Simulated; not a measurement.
The gradient vanishes at this geometry of Na(OH) (point group C∞v).

```xyz
3

Na    -1.0795    -0.7871    -0.8903
O      0.2188     0.1587     0.1803
H      0.8607     0.6283     0.7099
```
Charge 0, spin multiplicity 1.

A frequency calculation with frozen-core MP2/def2-TZVP, restricted follows. What does it show?

Minimum. Modes (cm⁻¹): 276, 276, 583, 3953. No other multiplicity that converged ends lower. Frozen core orbitals: 2, fewer than the noble-gas cores hold.
